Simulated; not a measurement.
Program: an electronic-structure code. Geometries: PBE0-D4/def2-TZVP. ΔE: electronic, gas phase. CCSD(T)/CBS is the MP2 limit (def2-TZVPP, def2-QZVPP) plus CCSD(T) − MP2 in def2-TZVPP, frozen cores. DFT in def2-TZVPP. B3LYP here is the variant with VWN-RPA as its local correlation; programs differ in this. Elements past krypton have def2 core potentials. For In outer-core shells are correlated without core-valence functions, which leaves a few kJ/mol of doubt a bond. Scalar relativity is left out up to krypton. One conformer a species, not always the lowest.

Reaction (redistribution): `[OH][InH][ZnH]` + `BC([SiH3])Cl` → `B[CH]([SiH3])[ZnH]` + `[OH][InH][Cl]`

```
             level  ΔE (kJ/mol)
          B3LYP-D4       -151.7
           ωB97M-V       -160.5
            B2PLYP       -160.7
               PBE       -149.6
     HF/def2-TZVPP       -160.0
SCS-MP2/def2-TZVPP       -170.9
   CCSD/def2-TZVPP       -167.2
    MP2/def2-QZVPP       -176.0
```

Question: What does CCSD(T)/CBS give? (Estimate.)

Answer: The calculation gave: -165.5 kJ/mol. The listed levels differ from it by 13.8, 5.0, 4.8, 15.9, 5.5, -5.4, -1.7, -10.5 kJ/mol.

Largest T1 diagnostic among the species: 0.017.

In def2-TZVPP, CCSD(T) changes the Hartree–Fock value by −9.9 kJ/mol (the triples alone add −2.7 kJ/mol) and MP2 changes it by −18.2 kJ/mol. From PBE to PBE0 (25 % exact exchange), in def2-TZVPP and without D4, ΔE moves by −7.6 kJ/mol.

CCSD(T)/CBS has its own doubt, a few kJ/mol and more with outer-core shells, so smaller differences from it don't rank the levels.

Wall-clock times of runs on species here (5 to 11 atoms): PBE0-D4/def2-TZVPP single point (4 runs), 2.1 to 7.5 s each on 2 to 4 threads; CCSD(T)/def2-TZVPP single point (2 runs), 23 s to 2.2 min each on 2 threads. They ran on various Arm Neoverse and Intel Xeon processors (where recorded). Some hosts were shared, so the times are rough. The program was a development build.
